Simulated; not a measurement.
PBE against PBE0 for TiCl3(OH). Each level is taken at its own relaxed geometries (where no basis is named, def2-TZVP; DFT functionals carry a dispersion term only where D3 is named).

The structure compared is the lowest at PBE0 among those that both levels reach and that pass the checks made (modes over 15 cm⁻¹, clear bonding, no singlet with degenerate open orbitals and, where defined, T1 under 0.022 for singlets or 0.03 for open shells and <S²> within 0.1 of the pure value). Its geometry at PBE0:

```xyz
6

Ti     0.3075    -0.1952     0.0415
Cl     1.7358     1.2637    -0.7238
Cl     0.9573    -0.9468     1.9830
Cl     0.1524    -1.8304    -1.3922
O     -1.2545     0.5673     0.2073
H     -1.9720     1.0180    -0.2402
```
Charge 0, spin multiplicity 1.

| quantity | PBE | r2SCAN | B3LYP (VWN5) | PBE0 | PBE − PBE0 |
|---|---|---|---|---|---|
| mean Cl–Ti bond of the singlet (Å) | 2.198 | 2.188 | 2.197 | 2.181 | +0.017 |
| mean O–H bond of the singlet (Å) | 0.970 | 0.962 | 0.961 | 0.958 | +0.012 |
| mean O–Ti bond of the singlet (Å) | 1.774 | 1.762 | 1.759 | 1.746 | +0.028 |
| highest mode of the singlet (cm⁻¹) | 3765 | 3858 | 3872 | 3930 | -165 |
| harmonic zero-point energy of the singlet (kcal/mol) | 10.05 | 10.32 | 10.22 | 10.41 | -0.35 |

Singlets are unrestricted at PBE, r2SCAN, B3LYP (VWN5), PBE0. Only some starts were tried; other isomers or loose complexes may lie lower. Multiplicity 3 is left out (borderline bonding at PBE0). Multiplicity 5 is left out (unconverged or unlike at the two levels, or too high above the lowest end found). Modes are matched by rank, not by symmetry. 

PBE0 is itself an approximate functional, so these are differences between two approximations. Differences are taken before rounding.
Like structures have the same bonds, angles within 12° and torsions within 30°; open shells and d-metal species must also agree within 0.045 Å and 12 % in the top mode, and such a diatomic may not be both longer by over 0.015 Å and stiffer by over 3 % at one level, to screen out the grossest mismatches of electronic state.
Bonds are judged by distance (1.2 times the sum of covalent radii, 1.32 for bridging hydrogen, 1.5 where pieces are held stiffly; atoms across a flat four-ring of two O, N, S or halogen bridges, and doubly bridged s-block atoms, are not joined).
